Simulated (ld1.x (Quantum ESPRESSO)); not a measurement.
## sulfur: ultrasoft pseudisation with PBE, scalar-relativistic reference atom.

```json
{
  "Element": "sulfur (S)",
  "Generator": "ld1.x (Quantum ESPRESSO) 7.5",
  "Type": "ultrasoft",
  "Functional": "PBE",
  "Relativity": "scalar-relativistic",
  "Frozen core": "[Ne]",
  "Valence charge": "6",
  "Reference configuration": "3s2 3p2 (charge +2)",
  "Partial waves": "3s (bound): rcut 0.85, rcutus 1.15 bohr; 3s channel at -1.55 Ry: rcut 0.85, rcutus 1.15 bohr; 3p (bound): rcut 1.50, rcutus 1.60 bohr; 3p channel at -1.2 Ry: rcut 1.50, rcutus 1.60 bohr; 3d channel at 0.1 Ry: rcut 1.00, rcutus 1.40 bohr",
  "Local potential": "all-electron potential smoothed inside 0.85 bohr (lloc = -1)",
  "Core correction": "a·sin(br)/r model core, default radius (core density twice the valence density)",
  "Augmentation charge": "PSQ, radius 0.80 bohr"
}
```

All-electron outer shells of the reference configuration (PBE, scalar-relativistic, ld1.x):

| shell | level (eV) | outermost node (bohr) | outermost maximum (bohr) |
| --- | --- | --- | --- |
| 3s | -39.40 | 0.60 | 1.37 |
| 3p | -27.98 | 0.57 | 1.50 |

Q: Is a potential produced?

A: No. ld1.x (Quantum ESPRESSO) 7.5 stopped with "chargeps: negative rho": the pseudo-density turned negative during the self-consistent test, most likely because a state had been found with a wrong node count and its wave set to zero before. Before that it printed "Warning: n=1, l=0 expected 0 nodes, found 1".

Time and hardware: the run behind this lasted 1.4 s of wall time on one thread (processor not recorded).
